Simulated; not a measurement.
B3LYP has the VWN-RPA correlation part, as in Gaussian. 

Z-matrix (Å, degrees):
```
Si
O 1 1.6814
Si 2 1.6742 1 117.47
O 3 1.6767 2 105.57 1 55.65
O 3 1.6768 2 105.56 1 -55.68
Si 4 1.6770 3 116.92 2 -55.62
O 6 1.6730 4 105.51 3 55.55
O 6 1.6770 7 105.55 1 55.80
Si 8 1.6768 6 116.85 7 -55.52
O 9 1.6732 8 105.56 6 55.53
H 3 1.4643 2 113.26 1 179.98
H 6 1.4644 7 113.37 1 -179.86
H 9 1.4645 10 113.37 1 179.83
C 1 1.8400 2 115.06 3 -179.89
H 14 1.1031 1 108.32 2 54.29
H 14 1.1039 15 106.44 1 115.91
C 14 1.5441 15 110.45 16 120.40
H 17 1.1021 14 109.70 15 63.72
H 17 1.1050 18 106.51 14 -117.44
C 17 1.5020 18 109.84 19 -118.46
C 20 1.3351 17 125.17 18 -4.09
H 21 1.0932 20 121.65 17 -179.54
H 21 1.0952 22 116.98 20 179.68
H 20 1.0983 21 119.12 22 -0.53
```
Charge 0, multiplicity 1.

Problem. What is the computed dipole moment, total energy, HOMO–LUMO gap, LUMO and HOMO (B3LYP-D3(BJ)/def2-SVP)?

Solution. 
The dipole moment is 0.93 D. The total energy is -48098.94 eV. The HOMO–LUMO gap is 7.37 eV. The LUMO comes out as 0.11 eV and the HOMO comes out as -7.25 eV.
